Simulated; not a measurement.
## Nudged elastic band run: Al16Cl

input.yaml

```yaml
crystal:
  lattice:
    - [5.727565, 0.0, 0.0]
    - [0.0, 5.727565, 0.0]
    - [0.0, 0.0, 18.075]
  atoms:
    - { symbol: Al, position: [0.25, 0.25, 0.055325] }
    - { symbol: Al, position: [0.75, 0.25, 0.055325] }
    - { symbol: Al, position: [0.25, 0.75, 0.055325] }
    - { symbol: Al, position: [0.75, 0.75, 0.055325] }
    - { symbol: Al, position: [0.00089284, 0.00518602, 0.16242296] }
    - { symbol: Al, position: [0.50063746, 0.005527, 0.16292419] }
    - { symbol: Al, position: [0.00087874, 0.49493573, 0.16238579] }
    - { symbol: Al, position: [0.50061933, 0.49463154, 0.16287705] }
    - { symbol: Al, position: [0.24535115, 0.25030408, 0.27811137] }
    - { symbol: Al, position: [0.75921629, 0.25032357, 0.27807193] }
    - { symbol: Al, position: [0.25058372, 0.75007747, 0.27128331] }
    - { symbol: Al, position: [0.75303276, 0.75008067, 0.27110362] }
    - { symbol: Al, position: [0.00240958, -0.01089645, 0.38351578] }
    - { symbol: Al, position: [0.5028343, -0.01070164, 0.37819131] }
    - { symbol: Al, position: [0.00243299, 0.51084192, 0.38364617] }
    - { symbol: Al, position: [0.50291802, 0.51158342, 0.37829347] }
    - { symbol: Cl, position: [0.00499246, 0.24956612, 0.48512513] }
basis:
  ecutwfc: 420.0
kpoints:
  mp_grid: { grid: [3, 3, 1] }
hamiltonian:
  xc: lda
scf:
  occupations: { method: gaussian, width: 0.15 }
  lower_state_search: "off"
neb:
  images: 7
  f_tol: 0.05
  initial_path: idpp
  max_iterations: 34
  constraints: [{ sites: [0, 1, 2, 3] }]
  final_atoms:
    - { symbol: Al, position: [0.25, 0.25, 0.055325] }
    - { symbol: Al, position: [0.75, 0.25, 0.055325] }
    - { symbol: Al, position: [0.25, 0.75, 0.055325] }
    - { symbol: Al, position: [0.75, 0.75, 0.055325] }
    - { symbol: Al, position: [0.00087874, -0.00506428, 0.16238579] }
    - { symbol: Al, position: [0.50061933, -0.00536847, 0.16287705] }
    - { symbol: Al, position: [0.00089284, 0.50518601, 0.16242296] }
    - { symbol: Al, position: [0.50063746, 0.50552699, 0.16292419] }
    - { symbol: Al, position: [0.25058372, 0.25007746, 0.27128331] }
    - { symbol: Al, position: [0.75303276, 0.25008066, 0.27110362] }
    - { symbol: Al, position: [0.24535115, 0.75030407, 0.27811137] }
    - { symbol: Al, position: [0.75921629, 0.75032356, 0.27807193] }
    - { symbol: Al, position: [0.00243299, 0.01084191, 0.38364617] }
    - { symbol: Al, position: [0.50291802, 0.01158341, 0.37829347] }
    - { symbol: Al, position: [0.00240958, 0.48910354, 0.38351578] }
    - { symbol: Al, position: [0.5028343, 0.48929835, 0.37819131] }
    - { symbol: Cl, position: [0.00499246, 0.74956611, 0.48512513] }
  order_check: true
```

Run as:

```bash
$ dft run input.yaml --threads 1 --pin off --max-ram 3072MiB --backend cpu --events-out ev --progress --plain --runs-dir out
```

Output, in part (warnings, iteration lines):

```
NEB end point (image 0): max|allowed force component| = 8.235e-3 eV/Å (the criterion of neb.relax_end_points is 1.000e-2)
NEB end point (image 8): max|allowed force component| = 8.231e-3 eV/Å (the criterion of neb.relax_end_points is 1.000e-2)
WARN: NEB: the barrier is in doubt: the climbing image shows signs of a second negative curvature. Check it with more images (neb.images), a lower neb.f_tol or relaxed end points
NEB iter   1: max|band force component| = 1.492e0 eV/Å  barrier→ = 0.3166 eV  barrier← = 0.3166 eV  Δτ_max = 0.0958 Å  (72 SCF iters)
NEB iter   2: max|band force component| = 6.464e-1 eV/Å  barrier→ = 0.1660 eV  barrier← = 0.1660 eV  Δτ_max = 0.1465 Å  (53 SCF iters)
NEB iter   3: max|band force component| = 6.309e-1 eV/Å  barrier→ = 0.1598 eV  barrier← = 0.1598 eV  Δτ_max = 0.0994 Å  (49 SCF iters)
NEB iter   4: max|band force component| = 7.986e-2 eV/Å  barrier→ = 0.1356 eV  barrier← = 0.1356 eV  CI = image 4  Δτ_max = 0.0140 Å  (45 SCF iters)
NEB iter   5: max|band force component| = 2.921e-2 eV/Å  barrier→ = 0.1348 eV  barrier← = 0.1348 eV  CI = image 4  CI's point: of a kind that is not told: the force calls were inconclusive, a negative curvature could not be distinguished from the path's own, the only one lies far off the path, or fixed occupations may fill a level only in part  Δτ_max = 0.0000 Å  (270 SCF iters)
```

The forces met the threshold. By the program's own check the climbing image is of a kind that is not told: the force calls were inconclusive, a negative curvature could not be distinguished from the path's own, the only one lies far off the path, or fixed occupations may fill a level only in part (lowest curvatures found: -0.08 and -0.06 eV/Å²). Limits of this set-up: coarse k mesh, thin slab, slab without dipole correction, odd electron count without spin.

Final band:

```
image  path coordinate (Å)  energy (eV)
    0                 0.00        0.000
    1                 0.39        0.029
    2                 0.78        0.101
    3                 1.17        0.130
    4                 1.56        0.135
    5                 1.96        0.130
    6                 2.35        0.101
    7                 2.74        0.029
    8                 3.13        0.000
```

The run took 10 min on 1 thread of Arm Neoverse V2, with other jobs on the host, peak memory 0.91 GiB.
